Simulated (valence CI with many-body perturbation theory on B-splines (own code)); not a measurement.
## Pa XLII: calculated level list

Calculated by valence CI with perturbative core correlation (CI+MBPT): four valence electrons over a frozen Dirac-Fock core [Kr] 4d10, radial functions for each j: 7 s, 7 p, 7 d, 7 f, 4 g, 2 h, with the one-electron correlation potential Σ1, the two-electron term Σ2, the three-electron term Σ3, Breit, model QED; selected CI, second order for the rest, scaled by the run's own slope (own B-spline code, finite nucleus).

No measured spectrum was set against this ion. As an estimate, large intervals hold to a few tenths of a per cent, small ones and those within an open d or f shell to about a per cent. Excitations out of the core, of the other parity, are not computed and may begin above about 241 eV (a cautious bound); beyond it only levels of the ground parity were kept, without lifetimes.

Levels 91 to 121 of 121, with energies above the lowest level, (4f5/2^4) J=4. "Leading %" is the weight of the configuration and term that name the level; weights of strongly mixed levels are sums over their largest components and can fall short. In the jj column 3d3/2^4 stands for four electrons in 3d with j = 3/2. Lifetimes count E1, E2, E3, M1 and M2 decay at the calculated energies, and are blank where another channel may lead or the interval is too uncertain; long ones can be off by a factor of two.

```csv
No.,Configuration,Term,J,E (eV),Leading %,Second component,g,Lifetime,Leading jj
91,4f4,1F,3,57.51,56,29 % 4f4 3D,1.079,,4f5/2 4f7/2^3 (89 %)
92,4f4,3F,2,57.99,42,29 % 4f4 3P,1.047,,4f5/2 4f7/2^3 (50 %)
93,4f4,1H,5,59.62,38,26 % 4f4 3G,1.037,,4f5/2 4f7/2^3 (51 %)
94,4f4,3P,2,60.43,38,26 % 4f4 3F,1.131,,4f5/2^2 4f7/2^2 (46 %)
95,4f4,3P,0,60.94,59,40 % 4f4 1S,,,4f5/2 4f7/2^3 (71 %)
96,4f4,1G,4,62.50,56,20 % 4f4 3H,1.014,,4f7/2^4 (36 %)
97,4f4,3F,3,64.26,72,15 % 4f4 3D,1.086,,4f5/2 4f7/2^3 (98 %)
98,4f4,1I,6,64.60,71,18 % 4f4 3H,1.020,,4f5/2 4f7/2^3 (70 %)
99,4f4,3H,5,67.06,61,36 % 4f4 1H,1.019,,4f5/2 4f7/2^3 (94 %)
100,4f4,3H,6,67.37,59,18 % 4f4 1I,1.109,,4f7/2^4 (60 %)
101,4f4,3F,4,67.52,45,25 % 4f4 1G,1.116,,4f7/2^4 (78 %)
102,4f4,3P,1,67.55,89,9 % 4f4 3D,1.403,,4f5/2 4f7/2^3 (96 %)
103,4f4,1D,2,68.13,43,28 % 4f4 3P,1.114,,4f7/2^4 (61 %)
104,4f4,1G,4,71.52,55,20 % 4f4 3G,1.008,,4f5/2 4f7/2^3 (47 %)
105,4f4,1S,0,71.92,50,47 % 4f4 3P,,,4f5/2^2 4f7/2^2 (49 %)
106,4f4,1D,2,80.25,78,11 % 4f4 3D,1.006,,4f5/2 4f7/2^3 (38 %)
107,4f4,1S,0,91.49,77,22 % 4f4 3P,,8.27 μs,4f7/2^4 (52 %)
108,4f3 5p,5K,5,425.69,45,38 % 4f3 5p 3I,0.787,,4f5/2^3 5p1/2 (96 %)
109,4f3 5p,3H,4,427.71,43,26 % 4f3 5p 5I,0.810,,4f5/2^3 5p1/2 (95 %)
110,4f3 5p,3F,2,433.13,40,27 % 4f3 5p 5G,0.742,,4f5/2^3 5p1/2 (96 %)
111,4f3 5p,3D,1,433.98,41,17 % 4f3 5p 5F,0.807,,4f5/2^3 5p1/2 (96 %)
112,4f3 5p,3G,3,437.19,35,33 % 4f3 5p 5H,0.764,,4f5/2^3 5p1/2 (93 %)
113,4f3 5p,5K,6,438.09,51,17 % 4f3 5p 3I,0.946,,4f5/2^2 4f7/2 5p1/2 (98 %)
114,4f3 5p,3F,2,438.36,37,20 % 4f3 5p 5G,0.802,,4f5/2^3 5p1/2 (91 %)
115,4f3 5p,5I,5,438.89,32,28 % 4f3 5p 3H,0.991,,4f5/2^2 4f7/2 5p1/2 (98 %)
116,4f3 5p,3I,5,442.20,21,16 % 4f3 5p 5K,0.970,,4f5/2^2 4f7/2 5p1/2 (96 %)
117,4f3 5p,3H,4,442.58,26,17 % 4f3 5p 3F,1.009,,4f5/2^2 4f7/2 5p1/2 (95 %)
118,4f3 5p,3L,7,443.75,32,19 % 4f3 5p 5K,0.994,,4f5/2^2 4f7/2 5p1/2 (87 %)
119,4f3 5p,5G,3,444.11,36,12 % 4f3 5p 5H,0.907,,4f5/2^2 4f7/2 5p1/2 (98 %)
120,4f3 5p,5G,2,444.28,25,15 % 4f3 5p 5F,0.992,,4f5/2^2 4f7/2 5p1/2 (97 %)
121,4f3 5p,5P,1,444.64,36,14 % 4f3 5p 3P,1.507,,4f5/2^2 4f7/2 5p1/2 (98 %)
```

The run behind this took 3.8 min of wall time on one thread of Intel Xeon at 2.3 GHz. The host was shared with other jobs, which can slow a run.
